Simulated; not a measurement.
Task: The mean radii <r> (bohr) of the occupied orbitals of an atom or ion are listed with their occupations. Calculated with a radial shooting solver on a logarithmic mesh with Libxc functionals: Dirac Kohn-Sham, PBE, spin-unpolarised, spherical densities, point nucleus.

| orbital | occ. | <r> |
|---|---|---|
| 1s1/2 | 2 | 0.01119 |
| 2s1/2 | 2 | 0.04609 |
| 2p1/2 | 2 | 0.03659 |
| 2p3/2 | 4 | 0.04864 |
| 3s1/2 | 2 | 0.1211 |
| 3p1/2 | 2 | 0.1129 |
| 3p3/2 | 4 | 0.1344 |
| 3d3/2 | 4 | 0.1151 |
| 3d5/2 | 6 | 0.1211 |
| 4s1/2 | 2 | 0.2607 |
| 4p1/2 | 2 | 0.2574 |
| 4p3/2 | 4 | 0.2977 |
| 4d3/2 | 4 | 0.2904 |
| 4d5/2 | 6 | 0.3016 |
| 4f5/2 | 6 | 0.2826 |
| 4f7/2 | 8 | 0.2880 |
| 5s1/2 | 2 | 0.5250 |
| 5p1/2 | 2 | 0.5390 |
| 5p3/2 | 4 | 0.6224 |
| 5d3/2 | 4 | 0.6733 |
| 5d5/2 | 6 | 0.7009 |
| 6s1/2 | 2 | 1.137 |
| 6p1/2 | 2 | 1.247 |
| 6p3/2 | 4 | 1.492 |
| 5f5/2 | 6 | 0.9196 |
| 5f7/2 | 8 | 0.9465 |

Name the element and its charge. Open shells, if any, are shared by 2j + 1.

Result: Z = 104, rutherfordium, charge +4: Rf4+ in [Rn] 5f14. The 1s radius gives Z: for a bare nucleus <r> = (2 gamma + 1)/(2Z) with gamma = sqrt(1 - (Z/c)^2), 0.01107 bohr for Z = 104, and screening makes it slightly larger (0.01119 here). The occupations add up to 100, and the charge is Z minus that.

The calculation behind this took 0.29 s (wall time) on one thread of Arm Neoverse N1. The host was shared, so the time is rough.
